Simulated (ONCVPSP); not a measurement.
# Transferability test, ONCV potential for radium

```json
{
 "Element": "Ra (Z = 88)",
 "Generator": "ONCVPSP 4.0.1",
 "Type": "optimised norm-conserving Vanderbilt (ONCV)",
 "Functional": "PBE",
 "Relativity": "fully relativistic",
 "Frozen core": "[Xe] 4f14 5d10",
 "Valence charge": "10",
 "Reference configuration": "6s2 6p6 7s2",
 "Partial waves": "6s+7s: rc 2.70 bohr, ncon 4, nbas 7, qcut 5.7 1/bohr, 2 projectors; 6p: rc 2.50 bohr, ncon 4, nbas 7, qcut 5.5 1/bohr, 2 projectors, debl 3.4 Ha; d scattering state at 0.07 Ha: rc 2.05 bohr, ncon 4, nbas 7, qcut 5.5 1/bohr, 2 projectors, debl 0.4 Ha",
 "Local potential": "polynomial inside 1.30 bohr (lpopt 5, dvloc0 0 Ha)",
 "Core correction": "polynomial model core, fcfact 0.3"
}
```

Open shells are filled in proportion to 2j + 1.

Energies are relative to the spin-unpolarised reference configuration 6s2 6p6 7s2; without spin polarisation the order of configurations can differ from experiment. Not all tests gave a result: 1 of 4 tests not solved or not reliable.

```json
{"valence configuration": "6s2 6p6 7s1", "charge": "+1", "ΔE all-electron (eV)": "5.442", "error AE − PS (meV)": "-0.2"}
{"valence configuration": "6s2 6p6 7s0", "charge": "+2", "ΔE all-electron (eV)": "15.573", "error AE − PS (meV)": "-2.0"}
{"valence configuration": "6s2 6p6 7s1.5", "charge": "+0.5", "ΔE all-electron (eV)": "2.169", "error AE − PS (meV)": "0.0"}
```

Levels in the configuration 6s2 6p6 7s1:

| level | all-electron (eV) | pseudo (eV) |
| --- | --- | --- |
| 6s j=1/2 | -40.405 | -40.413 |
| 6p j=3/2 | -20.679 | -20.678 |
| 6p j=1/2 | -26.352 | -26.355 |
| 7s j=1/2 | -7.697 | -7.698 |

Note: ghosts flagged at negative energy: s at -185.5 eV, d5/2 at -58.1 eV, d3/2 at -59.2 eV; GHOST(+) flagged for p3/2 at 1.11 eV, p1/2 at 47.5 eV. A true bound ghost makes a file unfit for plane-wave use.

The ONCVPSP run behind this took 6 s (wall time) on one thread (processor not recorded).
